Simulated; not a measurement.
Reaction (formal exchange of groups at the Si–Al bond): `[BH2][Al]([CH3])[SiH2]F` + `NCN` → `NC[SiH2]F` + `[BH2][Al]([CH3])[NH2]`

Program: an electronic-structure code. Geometries: PBE0-D4/def2-TZVP. ΔE: electronic, gas phase. CCSD(T)/CBS is the MP2 limit (def2-TZVPP, def2-QZVPP) plus CCSD(T) − MP2 in def2-TZVPP, frozen cores. Functionals use def2-TZVPP. HSE06 is defined as in plane-wave codes. Each species was taken in one conformer, which may not be the lowest.

CCSD(T)/CBS gives -152.7 kJ/mol.

Question: Another level gave -132.2 kJ/mol. Which?
A. HSE06-D4/def2-TZVPP
B. CCSD/def2-TZVPP
C. RPA@PBE/def2-TZVPP
D. PBE/def2-TZVPP

Answer: A. HSE06-D4 -132.2, RPA@PBE/def2-TZVPP -145.9, CCSD/def2-TZVPP -150.5, PBE -124.9 kJ/mol.

Largest T1 diagnostic among the species: 0.012.

Leaving LDA and LC-ωPBE aside and taking each functional with its dispersion term where it has one, the values, not all of them listed here, spread over 30.3 kJ/mol, from ωB97M-V to revPBE-D4. LDA lies −4.6 kJ/mol from PBE without D4. From PBE to PBE0 (25 % exact exchange), in def2-TZVPP and without D4, ΔE moves by −7.1 kJ/mol.

CCSD(T)/CBS has its own doubt, a few kJ/mol and more with outer-core shells, so smaller differences from it don't rank the levels.

Wall-clock times of runs on species here (9 to 12 atoms): revPBE-D4/def2-TZVPP single point (4 runs), 1.3 to 2.5 s each; PBE0-D4/def2-TZVP vibrational analysis (4 runs), 65 s to 2.5 min each. They ran on 2 to 4 threads of various Arm Neoverse and Intel Xeon processors. The hosts were shared, so the times are rough. The program was a development build.
